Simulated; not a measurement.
Species: the technetium ion Tc24+. Configuration: [Ar] 3d1. All-electron calculation, scalar-relativistic Kohn-Sham, r2SCAN, spin-polarised, spherical densities, finite nucleus; open shells are filled with parallel spins first (spin-orbit coupling, left out, can overturn this in heavy ions); meta-GGA in the generalised Kohn-Sham scheme; Fermi nuclear charge, rms radius 4.4112 fm. Program: a radial shooting solver on a logarithmic mesh with Libxc functionals.

Local quantities along the radius. ELF = 1/(1 + alpha^2) is the electron localisation function; alpha = (tau - tau_W)/tau_unif compares the Pauli kinetic energy density with that of the uniform gas (summed over spins); 4 pi r^2 rho is in e/bohr; s = |grad rho|/(2 (3 pi^2)^(1/3) rho^(4/3)) is the reduced gradient. tau is taken from the large components.

r (bohr)	ELF	alpha	4 pi r^2 rho	s
0.002521	0.999	0.02374	4.599	0.5282
0.003154	0.999	0.02513	6.664	0.5074
0.003946	0.999	0.02727	9.524	0.4944
0.004897	0.999	0.03031	13.23	0.4887
0.006127	0.999	0.03497	18.21	0.4898
0.007604	0.998	0.04173	24.17	0.4977
0.009513	0.997	0.05257	31.41	0.5137
0.01181	0.995	0.06947	38.93	0.5377
0.01477	0.990	0.09937	46.36	0.5727
0.01833	0.978	0.1516	51.92	0.6168
0.02293	0.939	0.2559	54.68	0.6710
0.02869	0.822	0.4651	53.75	0.7207
0.03561	0.589	0.8356	50.33	0.7279
0.04455	0.363	1.324	47.19	0.6307
0.05529	0.324	1.444	48.18	0.4430
0.06917	0.478	1.044	54.93	0.3074
0.08585	0.697	0.6601	63.37	0.3195
0.1074	0.811	0.4830	65.85	0.4367
0.1333	0.782	0.5282	56.51	0.6142
0.1668	0.470	1.063	39.08	0.7951
0.2086	0.165	2.249	27.03	0.6165
0.259	0.326	1.439	27.35	0.2441
0.324	0.760	0.5618	31.16	0.3363
0.4021	0.866	0.3928	26.26	0.6412
0.503	0.815	0.4758	13.82	1.191
0.6243	0.558	0.8898	4.385	2.324
0.781	0.118	2.729	0.6972	5.459
0.9694	0.005	13.62	0.05604	15.47
1.213	0.000	138.8	0.001602	61.15

On this mesh the ELF has minima near r = 0.049, 0.21 bohr, which separate the shells, and maxima near 0.12 (0.82), 0.40 (0.87).

Self-consistent cycle (total energy in hartree, residual of the potential): 1: -3906.672129, 4e+01; 2: -3917.508220, 3e+01; 3: -3926.145108, 4e-01; 4: -3926.157297, 2e-01; 5: -3926.164785, 5e-03; 6: -3926.164758, 3e-03; 7: -3926.164758, 7e-05; 8: -3926.164758, 2e-05; 9: -3926.164758, 1e-05; 10: -3926.164758, 8e-06; 11: -3926.164758, 4e-07.

Cost: the calculation behind this needed 0.12 s of wall time on one thread of Intel Xeon Platinum 8488C. The host was shared with other jobs, which can slow a run.
